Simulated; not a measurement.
A made-up structure of C2H5NSi, singlet:

```xyz
9
angstrom
C -1.0544 2.0491 0.0401
N -0.8516 0.7387 -0.4509
Si 0.4916 -0.4588 0.2432
C 0.7219 -2.2091 -0.4527
H -1.9278 2.7587 -0.4476
H -0.4020 2.5602 0.9538
H 1.4138 0.1621 1.4809
H 0.0390 -2.6441 -1.3562
H 1.5694 -2.9568 -0.0106
```

It is relaxed with PBE-D4/def2-SVP and then PBE0-D4/def2-TZVP. Atoms count as bonded within 1.22 times the sum of their covalent radii (H–H: 0.88 Å). The end point is not checked to be a true minimum.

(1) Does its bonding change? (A judgement: the text doesn't fix the answer.)

Results:

(1) The calculation gives: No: no bond forms or breaks.

Where it ends: The first stage lowers the energy by 2.09 eV in 7 steps. It ends as C₂H₅NSi (C=N[SiH]=C):
C1  (-0.941, 1.830, 0.036)
N2  (-0.760, 0.660, -0.403)
Si3  (0.439, -0.410, 0.217)
C4  (0.644, -1.972, -0.404)
H5  (-1.721, 2.463, -0.399)
H6  (-0.359, 2.286, 0.852)
H7  (1.262, 0.145, 1.322)
H8  (0.035, -2.361, -1.211)
H9  (1.401, -2.640, -0.010)
(Å)

For scale, one of the runs: PBE0-D4/def2-TZVP relaxation, 160 basis functions, launched by `dft run in.yaml --threads 2 --pin off --events-out ev --progress --plain --max-ram 4352MiB`. Hardware: 2 CPU threads of an Arm Neoverse V1, shared host. Wall time about 32 s.
